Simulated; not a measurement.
Values are calculated unless marked as measured or tabulated.
Rn35+, configuration [Kr] 4d10 4f5. Level of theory: Dirac Kohn-Sham, PBE, spin-unpolarised, spherical densities, point nucleus; open shells are shared between the two j in proportion to 2j + 1 (a radial shooting solver on a logarithmic mesh with Libxc functionals).

Normalised radial functions P(r) = r R(r) (large component), r in bohr:

| r | 4p1/2 | 4f7/2 |
|---|---|---|
| 0.001731 | 0.0653 | 0.0000 |
| 0.002501 | 0.0961 | 0.0000 |
| 0.003585 | 0.1423 | 0.0000 |
| 0.005138 | 0.2127 | 0.0000 |
| 0.007423 | 0.3201 | 0.0001 |
| 0.01064 | 0.4671 | 0.0003 |
| 0.01525 | 0.6474 | 0.0012 |
| 0.02204 | 0.8142 | 0.0046 |
| 0.03158 | 0.8343 | 0.0160 |
| 0.04563 | 0.5113 | 0.0525 |
| 0.06541 | -0.2349 | 0.1522 |
| 0.09375 | -1.0563 | 0.3866 |
| 0.1355 | -1.0374 | 0.8381 |
| 0.1942 | 0.3348 | 1.4204 |
| 0.2783 | 1.8275 | 1.7969 |
| 0.4021 | 1.7344 | 1.5405 |
| 0.5763 | 0.6606 | 0.7894 |
| 0.8327 | 0.0848 | 0.1881 |
| 1.193 | 0.0028 | 0.0156 |

4p1/2: eigenvalue -2114.5 eV, 2 radial nodes at r = 0.0594, 0.181 bohr, <r> = 0.340 bohr, 90 % of the charge inside 0.489 bohr. 4f7/2: eigenvalue -1401.5 eV, 0 radial nodes, <r> = 0.348 bohr, 90 % of the charge inside 0.524 bohr.

Timing: the calculation behind this took 0.17 s (wall time) on one thread (processor not recorded).
